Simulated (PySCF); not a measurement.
CN, charge +1, singlet, geometry from GFN2-xTB (a state made from the parent by changing its charge); MP2/def2-SVP run with PySCF.

A correct input:

PySCF was given this input:
```python
from pyscf import gto, scf, mp

mol = gto.Mole()
mol.atom = '''
    C    -0.000000   -0.000000   -0.593373
    N     0.000000    0.000000    0.508605
'''
mol.basis = 'def2-svp'
mol.charge = 1
mol.spin = 0
mol.verbose = 5
mol.build()

mf = scf.RHF(mol)
mf.kernel()

pt = mp.MP2(mf)
pt.kernel()
print('E(MP2) = %.10f' % pt.e_tot)
```

It converges to -91.84647 Eh.

Edit:
```diff
 mf = scf.RHF(mol)
+mf.max_cycle = 3
 mf.kernel()
```

What does the program do after this edit?

max_cycle is too small for the SCF. The run doesn't converge: `SCF not converged.`.

Edit:
```diff
 mf = scf.RHF(mol)
+mf.max_cycle = 2
 mf.kernel()
```

What does the program do after this edit?

The correlated step ran on an unconverged SCF. The run doesn't converge: `SCF not converged.`.

Edit:
```diff
 mol.atom = '''
-    C    -0.000000   -0.000000   -0.593373
-    N     0.000000    0.000000    0.508605
+C    -0.00000000   -0.00000000   -0.59337256
+C    -0.00000000   -0.00000000   -0.59337256
+N     0.00000000    0.00000000    0.50860505
 '''
```

What happens when this is run?

The line of atom 1 was pasted twice. The program stops before any SCF cycle: `RuntimeError: Ill geometry`.

Edit:
```diff
 mol.spin = 0
+mol.max_memory = 4
 mol.build()
```

What happens when this is run?

max_memory was typed in GB, but PySCF reads MB. The program accepts it and gives the same energy as the correct input, -91.84647 Eh, so here the slip does no harm.
